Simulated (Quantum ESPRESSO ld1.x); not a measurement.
Species: Np16+. Configuration: [Xe] 4f14 5d9.

All-electron calculation, Dirac Kohn-Sham, LDA (Slater exchange, Perdew-Zunger correlation), spin-unpolarised, spherical densities, point nucleus; open shells are shared between the two j in proportion to 2j + 1. Program: ld1.x of Quantum ESPRESSO 7.5.

Energy parts (eV):
total: -783438
kinetic: 967489
electron-nucleus: -2006963
Hartree: 268629
exchange-correlation: -12594

Orbitals (lengths in bohr, moments of r in powers of bohr; r(max) is where P^2 peaks):
orbital  occ.  eigenvalue (eV)  r(max)  small-component weight
1s1/2       2          -119148  0.0079                1.31e-01
2s1/2       2         -22583.8   0.048                3.09e-02
2p1/2       2         -21794.7   0.035                3.10e-02
2p3/2       4         -17756.5   0.043                2.61e-02
3s1/2       2         -5939.65   0.135                1.06e-02
3p1/2       2         -5581.40   0.125                1.06e-02
3p3/2       4         -4648.04   0.142                9.12e-03
3d3/2       4         -4083.42   0.110                9.02e-03
3d5/2       6         -3895.15   0.115                8.66e-03
4s1/2       2         -1737.15   0.300                3.88e-03
4p1/2       2         -1575.44   0.295                3.78e-03
4p3/2       4         -1329.72   0.330                3.22e-03
4d3/2       4         -1072.98   0.317                3.01e-03
4d5/2       6         -1027.86   0.327                2.88e-03
4f5/2       6         -690.163   0.277                2.54e-03
4f7/2       8         -678.227   0.281                2.49e-03
5s1/2       2         -603.832   0.616                1.31e-03
5p1/2       2         -539.377   0.631                1.22e-03
5p3/2       4         -476.814   0.700                1.04e-03
5d3/2     3.6         -380.102   0.746                8.79e-04
5d5/2     5.4         -369.958   0.771                8.42e-04

The highest occupied level is 5d5/2 at -369.96 eV. The density falls to 0.001 e/bohr^3 at r = 1.92 bohr. For comparison, the ionisation energy in NIST's Atomic Spectra Database is 382 eV (theoretical). In exact Kohn-Sham theory the highest level is minus the ionisation energy; the functional's error, spin-orbit coupling or QED terms that a run lacks, the filling of open shells and the uncertainty of a tabulated value can all part the two. Summed over all electrons, <r^2> = 15.80 bohr^2, which gives a Langevin (diamagnetic) susceptibility term of -12.5 x 10^-6 cm^3/mol.

Beside tabulated values, note that spin-unpolarised runs miss the spin-polarisation part of the exchange energy of open shells.

Cost: the run behind this took 0.88 s of wall time on one thread (processor not recorded).
